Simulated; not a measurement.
Values are calculated unless marked as measured or tabulated.
V, 23 electrons, occupied as [Ar] 3d3 4s2 (the NIST ground configuration). Level of theory: non-relativistic Kohn-Sham, BLYP, spin-polarised, spherical densities, point nucleus; open shells are filled with parallel spins first (a radial shooting solver on a logarithmic mesh with Libxc functionals).

Normalised radial functions P(r) = r R(r), r in bohr:

```
   r/bohr * 3p up, o 3p down (the largest magnitude, 1.07, reaches the edge; | marks zero, & curves that meet)
 0.006456                             &
 0.009787                             &
  0.01472                             |&
  0.02213                             |&
  0.03328                             |  &
  0.05005                             |    &
  0.07527                             |       &
   0.1132                             |           &
   0.1716                             |             &
    0.258                             |        &
    0.388                         &   |
   0.5835         &                   |
   0.8775  &                          |
     1.32          &                  |
    1.984                     &       |
    3.008                           o*|
    4.524                             &
    6.803                             &
    10.23                             &
```

3p up: eigenvalue -44.551 eV, 1 radial node at r = 0.349 bohr, <r> = 1.02 bohr, 90 % of the charge inside 1.57 bohr. 3p down: eigenvalue -41.857 eV, 1 radial node at r = 0.349 bohr, <r> = 1.02 bohr, 90 % of the charge inside 1.58 bohr.

Timing: the run behind this took 0.15 s of wall time on one thread (processor not recorded).
